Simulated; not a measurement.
The numbers below are computed, except where a source is named.
Q: These are the eigenvalues of the occupied orbitals of an atom or ion with whole-number occupations (hartree). Level of theory: scalar-relativistic Kohn-Sham, Wu-Cohen GGA, spin-polarised, spherical densities, point nucleus (a radial shooting solver on a logarithmic mesh with Libxc functionals).

orbital  eigenvalue
1s down   -6601.103
1s up     -6601.103
2s up     -1326.016
2s down   -1326.013
2p up     -1008.734
2p down   -1008.731
3s up     -352.2696
3s down   -352.2684
3p up     -267.4452
3p down   -267.4440
3d up     -214.2717
3d down   -214.2696
4s up     -98.84316
4s down   -98.84061
4p up     -71.43775
4p down   -71.43547
4d up     -51.19066
4d down   -51.18796
4f up     -31.95589
4f down   -31.95332
5s up     -24.76859
5s down   -24.76261
5p up     -15.74943
5p down   -15.74402
5d up      -8.48716
5d down    -8.48157
6s up      -4.16681
6s down    -4.14195
6p up      -1.87664
5f up      -1.83373
6p down    -1.83078
5f down    -1.82169
7s up      -0.32138
7s down    -0.27813
6d up      -0.23982
6d down    -0.18444

Which element is it, and in what charge state? The configuration may be excited. Open shells, if any, are filled with parallel spins first.

A: Z = 109, meitnerium, charge 0: Mt in [Rn] 5f14 6d7 7s2. The list shows which subshells hold electrons but not how many an open one holds; the 1s level, -6601.1 hartree, gives Z - s = 114.9 by -(Z - s)^2/2, which with screening and relativity narrows Z to a few neighbours, and the depths of the outer levels then fix element, charge and occupations together.

Cost: the calculation behind this took 0.58 s of wall time on one thread (processor not recorded).
